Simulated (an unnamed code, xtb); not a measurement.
Relative energy of two structures of C2HMgN

Structure I: a singlet given by its coordinates. Structure II: a triplet given by its coordinates. Both are isolated molecules in the gas phase, relaxed with B3LYP-D3(BJ)/def2-SVP.

I (Å):

```xyz
5

C     0.3938   -0.9572    0.7342
C     0.2539    0.3975    0.4120
Mg   -1.6356    1.1812    0.8422
N     0.5592   -2.0606    1.1094
H     0.4951    0.5886   -0.6503
```

Close contacts (Å): C1–C2 1.40, C1–N4 1.18, C2–Mg3 2.09, C2–H5 1.11.

II (Å):

```xyz
5

C     0.3923   -0.9827    0.6844
C     0.0440    0.2642    0.1986
Mg   -1.6789    1.2379    0.9808
N     0.6037   -2.0404    1.1637
H     0.7053    0.6704   -0.5799
```

Close contacts (Å): C1–C2 1.38, C1–N4 1.18, C2–Mg3 2.13, C2–H5 1.10.

Estimate E(II) − E(I) at the level CCSD(T)/def2-TZVPP.

Calculated at CCSD(T)/def2-TZVPP: E(II) − E(I) = −26.6 kJ/mol, so structure II lies lower.

Level by level:

```csv
level,geometry,E(II) − E(I) (kJ/mol),departure from the last row (kJ/mol),"job, with rough time for the two"
B3LYP-D3(BJ)/def2-SVP,B3LYP-D3(BJ)/def2-SVP,−56.8,−30.3,"optimisation, 43 s"
HF/def2-TZVPP,B3LYP-D3(BJ)/def2-SVP,−206.5,−179.9,part of the CCSD(T) run
MP2/def2-TZVPP,B3LYP-D3(BJ)/def2-SVP,−6.0,+20.6,part of the CCSD(T) run
CCSD(T)/def2-TZVPP,B3LYP-D3(BJ)/def2-SVP,−26.6,,"single point, 2.7 min"
```

None of the levels shown reverses the order. The largest departure from CCSD(T)/def2-TZVPP is that of HF/def2-TZVPP, 179.9 kJ/mol. Levels run at GFN2-xTB geometries aren't shown.

With harmonic frequencies from B3LYP-D3(BJ)/def2-SVP (ideal gas, rigid rotor, one conformer each, 298.15 K, 1 atm): the zero-point term adds −0.3 kJ/mol; ΔH is −26.7 and ΔG −30.2 kJ/mol.

The T1 diagnostic of structure I is large, so the coupled-cluster value is less sure. Open shells are spin-unrestricted. The closed-shell singlet above a triplet ground state is poorly described by one determinant. The correlated steps freeze 4 core orbitals; the last core shell of Mg is correlated, in a basis made for valence electrons. ΔG holds the spin degeneracy. Mirror images aren't counted in ΔG. Programs: unnamed code; the last row on 1 thread of Arm Neoverse V2 on a shared host.

Run times (inputs of 5 atoms): wall time, on one thread of Arm Neoverse V2. The machines were shared with other jobs. The unnamed code was a development build.
